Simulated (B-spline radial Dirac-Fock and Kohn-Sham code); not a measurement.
Binding energies of Hs⁸⁰⁺ at several levels of theory

System: Hs⁸⁰⁺, [Ar] 3d10 (predicted ground configuration).

The density-functional columns are spherical, spin-unpolarised Dirac-Kohn-Sham results without Breit or QED terms: −ε is minus the orbital energy of the initial state and ΔSCF the difference of two total energies. The reference in the last column comes from Dirac-Fock energy differences between relaxed states, corrected for Breit and QED terms. All numbers are from a B-spline atomic structure program, in eV; a selection of levels is shown. For the 1s level of heavy atoms much of the gap between ΔSCF and the reference is the Breit and QED part, -1310.9 eV here; for other levels the error of the functional can be larger.

| level | LDA −ε | LDA ΔSCF | Dirac-Fock |
| --- | --- | --- | --- |
| K (1s) | 179461.5 | 180550.6 | 179206.9 |
| L1 (2s) | 40545.9 | 40802.1 | 40754.2 |
| L2 (2p1/2) | 39650.6 | 39981.8 | 39738.7 |
| L3 (2p3/2) | 30767.9 | 31005.7 | 30960.7 |
| M1 (3s) | 14771.2 | 14874.5 | 14917.2 |
| M2 (3p1/2) | 14358.0 | 14469.7 | 14466.3 |
| M3 (3p3/2) | 12126.5 | 12220.0 | 12244.0 |
| M4 (3d3/2) | 11506.7 | 11616.0 | 11596.6 |
| M5 (3d5/2) | 11097.0 | 11201.2 | 11193.9 |

For the outermost level NIST gives 11200 ± 150 eV (theoretical); the differences from it are LDA −ε -102.95, LDA ΔSCF +1.21, Dirac-Fock -6.07 eV.

Values without a named source are computed, but for edge energies of neutral atoms, which are taken from tables.
